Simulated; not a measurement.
Cost against result

Saddle point of CH8MgOSi, singlet (CH₄Mg ([CH3][MgH]) + SiH₄O ([OH][SiH3]) → CH₆MgOSi ([CH3][Mg][O][SiH3]) + H₂; bonds formed: H2–H4; dative contacts that become bonds: Mg1–O5; bonds broken: Mg1–H2, H4–O5), PBE0-D4/def2-TZVP structure:

```tsv
atom	x (Å)	y (Å)	z (Å)
Mg1	0.5993	-0.9828	0.0119
H2	0.7397	-1.0287	-1.8457
C3	1.0105	-1.8247	1.8636
H4	0.1322	-0.0515	-1.5872
O5	-0.3190	0.6030	-0.7898
Si6	-1.1671	1.9987	-1.0360
H7	2.0073	-1.5483	2.2232
H8	0.2942	-1.4969	2.6245
H9	0.9741	-2.9188	1.8356
H10	-1.7324	2.4234	0.2692
H11	-2.2655	1.7633	-2.0081
H12	-0.2735	3.0631	-1.5611
```

Barriers are electronic and count from the start structure reached by relaxing down the imaginary mode.

Program: an electronic-structure code. Basis: as named in each row. Cores are frozen in the correlated methods. The outer core shell of Li, Na, Mg and K is correlated. The def2 sets are not built for correlating such inner shells, so the correlated values are less sure here. B3LYP uses VWN-RPA correlation. Extrapolation: Hartree–Fock as exp(−7.88 √X), correlation as X^−2.97.

Times are rough, for one single point on 4 threads of a shared host (Arm Neoverse V1).

The estimate by CCSD(T) at an estimated basis limit (MP2 extrapolated from triple and quadruple zeta, plus CCSD(T) − MP2 in triple zeta) is 0.136 eV.

| method | basis | time (s) | barrier (eV) | method less estimate |
| --- | --- | --- | --- | --- |
| HF | STO-3G | under 1 | 0.958 | 0.822 |
| PBE-D4 | STO-3G | under 1 | -0.103 | -0.239 |
| SPW92 | def2-SVP | under 1 | -0.113 | -0.249 |
| B3LYP-D4 | 6-31G | under 1 | 0.233 | 0.097 |
| PBE-D4 | def2-SVP | under 1 | 0.016 | -0.120 |
| PBE0-D4 | def2-SVP | under 1 | 0.126 | -0.010 |
| SPW92 | def2-TZVPP | 1 | -0.144 | -0.280 |
| PBE-D4 | def2-TZVPP | 2 | -0.008 | -0.144 |
| BLYP-D4 | def2-TZVPP | 2 | 0.053 | -0.084 |
| B3LYP-D4 | def2-TZVPP | 2 | 0.125 | -0.011 |
| BHLYP-D4 | def2-TZVPP | 2 | 0.251 | 0.115 |
| PBE0-D4 | def2-TZVPP | 3 | 0.094 | -0.042 |
| CAM-B3LYP-D4 | def2-TZVPP | 3 | 0.151 | 0.015 |
| r2SCAN-D4 | def2-TZVPP | 4 | 0.017 | -0.119 |
| r2SCAN0-D4 | def2-TZVPP | 4 | 0.103 | -0.033 |
| wB97M-V | def2-SVP | 4 | 0.215 | 0.079 |
| B2PLYP | def2-TZVPP | 4 | 0.118 | -0.018 |
| PBE-QIDH | def2-TZVPP | 4 | 0.131 | -0.005 |
| CCSD(T) | def2-SVP | 6 | 0.260 | 0.124 |
| RPA on PBE | def2-TZVPP | 6 | 0.184 | 0.047 |
| wB97X-V | def2-TZVPP | 8 | 0.189 | 0.053 |
| B97M-V | def2-TZVPP | 8 | 0.209 | 0.073 |
| wB97M-V | def2-TZVPP | 8 | 0.193 | 0.056 |
| MP2 | def2-QZVPP | 19 | 0.077 | -0.059 |
| CCSD(T) | def2-TZVPP | 160 | 0.182 | 0.045 |

All methods are single points on the PBE0-D4 structures; a negative value means that the method puts the saddle structure below the start.

T1 diagnostic: at most 0.011.

Labels in which every atom is bracketed show which atoms are joined, not bond orders.
